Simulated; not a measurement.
The numbers below are computed, except where a source is named.
Cm I, configuration [Hg] 5f7 6p4 6d1 7s2 6f2 (not the ground configuration).

Code: a radial shooting solver on a logarithmic mesh with Libxc functionals. Model: Dirac Kohn-Sham, PW91, spin-unpolarised, spherical densities, point nucleus; open shells fill j = l - 1/2 first.

Energy parts (hartree):
part                       energy
total                 -31366.8001
kinetic                39506.0248
electron-nucleus      -81911.6010
Hartree                11559.1712
exchange-correlation    -520.3951

Orbitals (lengths in bohr, moments of r in powers of bohr):
| orbital | occ. | eigenvalue (hartree) | <r^4> | <r^2> | small-component weight |
|---|---|---|---|---|---|
| 1s1/2 | 2 | -4728.422 | 1.549e-07 | 0.0002309 | 1.41e-01 |
| 2s1/2 | 2 | -898.1184 | 0.00002057 | 0.003379 | 3.36e-02 |
| 2p1/2 | 2 | -866.8775 | 0.00001163 | 0.002308 | 3.37e-02 |
| 2p3/2 | 4 | -692.4738 | 0.00002368 | 0.003469 | 2.79e-02 |
| 3s1/2 | 2 | -230.2759 | 0.0007309 | 0.02191 | 1.16e-02 |
| 3p1/2 | 2 | -216.1389 | 0.0006158 | 0.01961 | 1.15e-02 |
| 3p3/2 | 4 | -175.4988 | 0.001033 | 0.02568 | 9.84e-03 |
| 3d3/2 | 4 | -153.6255 | 0.0006461 | 0.01916 | 9.74e-03 |
| 3d5/2 | 6 | -145.5958 | 0.0007469 | 0.02076 | 9.33e-03 |
| 4s1/2 | 2 | -60.62101 | 0.01452 | 0.1007 | 4.28e-03 |
| 4p1/2 | 2 | -54.18456 | 0.01464 | 0.09995 | 4.17e-03 |
| 4p3/2 | 4 | -43.36081 | 0.02327 | 0.1265 | 3.52e-03 |
| 4d3/2 | 4 | -33.27417 | 0.02380 | 0.1245 | 3.30e-03 |
| 4d5/2 | 6 | -31.31592 | 0.02696 | 0.1327 | 3.15e-03 |
| 4f5/2 | 6 | -18.03419 | 0.02668 | 0.1232 | 2.81e-03 |
| 4f7/2 | 8 | -17.50553 | 0.02833 | 0.1271 | 2.75e-03 |
| 5s1/2 | 2 | -14.23150 | 0.2480 | 0.4211 | 1.43e-03 |
| 5p1/2 | 2 | -11.65620 | 0.2924 | 0.4533 | 1.33e-03 |
| 5p3/2 | 4 | -8.96200 | 0.4695 | 0.5740 | 1.10e-03 |
| 5d3/2 | 4 | -5.21618 | 0.7526 | 0.7081 | 8.92e-04 |
| 5d5/2 | 6 | -4.81454 | 0.8646 | 0.7583 | 8.41e-04 |
| 5f5/2 | 6 | -0.81012 | 5.246 | 1.636 | 4.37e-04 |
| 5f7/2 | 1 | -0.75648 | 5.870 | 1.723 | 4.18e-04 |
| 6s1/2 | 2 | -2.58703 | 5.584 | 1.981 | 3.61e-04 |
| 6p1/2 | 2 | -1.81070 | 8.618 | 2.429 | 2.95e-04 |
| 6p3/2 | 2 | -1.34524 | 15.26 | 3.223 | 2.23e-04 |
| 6d3/2 | 1 | -0.47635 | 63.06 | 6.270 | 1.14e-04 |
| 6d5/2 | 0 | -0.43820 | 74.77 | 6.827 | 1.04e-04 |
| 6f5/2 | 2 | -0.02114 | 21870 | 113.6 | 5.12e-06 |
| 6f7/2 | 0 | -0.02088 | 22480 | 115.5 | 5.04e-06 |
| 7s1/2 | 2 | -0.45894 | 174.0 | 11.02 | 6.85e-05 |

The highest occupied level is 6f5/2 at -0.575 eV. The configuration is held as typed, so some empty levels lie below it. Summed over all electrons, <r^2> = 298.2 bohr^2, which gives a Langevin (diamagnetic) susceptibility term of -236 x 10^-6 cm^3/mol. The density falls to 0.001 e/bohr^3 at r = 4.87 bohr.

The run behind this took 0.45 s of wall time on one thread of Intel Xeon Platinum 8259CL. The host was shared with other jobs.
